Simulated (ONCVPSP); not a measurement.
## Ra (Z = 88), ONCV: configuration errors across variants

* Element: radium (Ra)
* Generator: ONCVPSP 4.0.1
* Type: optimised norm-conserving Vanderbilt (ONCV)
* Functional: LDA (Perdew-Zunger)
* Relativity: scalar-relativistic
* Frozen core: [Xe] 4f14 5d10
* Valence charge: 10
* Reference configuration: 6s2 6p6 7s2
* Partial waves: 6s+7s: rc 2.25 bohr, ncon 3, nbas 7, qcut 4.4 1/bohr, 2 projectors; 6p: rc 2.35 bohr, ncon 3, nbas 7, qcut 3.9 1/bohr, 3 projectors, debl 4 Ha; d scattering state at 0.06 Ha: rc 2.50 bohr, ncon 4, nbas 9, qcut 3.8 1/bohr, 2 projectors, debl 3.3 Ha
* Local potential: polynomial inside 1.85 bohr (lpopt 5, dvloc0 0 Ha)
* Core correction: Teter function, fcfact 3, rcfact 1.1

In the d channel the program set the typed energies aside and used 0.050, 3.350 Ha.

All-electron excitation energies from the reference (eV): (1) 6s2 6p6 7s1 5.646; (2) 6s2 6p6 7s0 16.002; (3) 6s2 6p6 7s1.5 2.255; (4) 6s2 6p6 7s0 7p2 5.077.

1 further variants failed, have other tests or too few solved ones, and are left out.

A true bound ghost makes a file unfit for plane-wave use even where its test errors are small: the radial tests pick states by their node count and pass the ghost by.

Errors AE − PS in meV (a dash: test not solved or not reliable):

| change | (1) | (2) | (3) | (4) | bound ghosts | GHOST(+) flags above zero |
| --- | --- | --- | --- | --- | --- | --- |
| base | -1.0 | -3.2 | -0.4 | +1.8 | none | s, p |
| s: qcut 4.2; p: qcut 3.8; d: qcut 3.7 | -1.0 | -3.5 | -0.4 | +1.3 | none | s, p |
| local potential polynomial inside 1.85 bohr (lpopt 5, dvloc0 6 Ha) | -1.0 | -3.2 | -0.4 | -3.0 | none | none |
| d: rc 2.25, qcut 4.2, nproj 0; local potential the d channel | -1.0 | -3.2 | -0.4 | +2.0 | none | s |
| s: qcut 3.3 | -1.3 | -5.7 | -0.4 | 0.0 | none | s, p |
| all radii but the core radius scaled by about 0.81 (s 1.82, p 1.92, d 2.04 bohr); local potential polynomial inside 1.50 bohr (lpopt 5, dvloc0 0 Ha) | -0.7 | -2.1 | -0.3 | +1.5 | s | p, d |
| core correction Teter function, fcfact 4.25, rcfact 1.5 | -1.2 | -5.6 | -0.4 | +0.2 | none | s, p |
| core correction Teter function, fcfact 4.5, rcfact 1.1 | -0.9 | -3.3 | -0.3 | +1.7 | none | s, p |
| s: nbas 8 | -1.0 | -3.3 | -0.4 | +1.8 | none | s, p |
| s: nproj 4 | -1.0 | -3.2 | -0.4 | +1.8 | none | s, p |

Question: Give the same row for: core correction Teter function, fcfact 3, rcfact 1.78.

Answer: -2.9, -21, -0.7, -8.4; bound ghosts: none; GHOST(+) flags above zero: s, p.

Timing: 11 timed runs behind this took 4.7 to 6.1 s of wall time each (median 5.1 s), on one thread (processor not recorded).
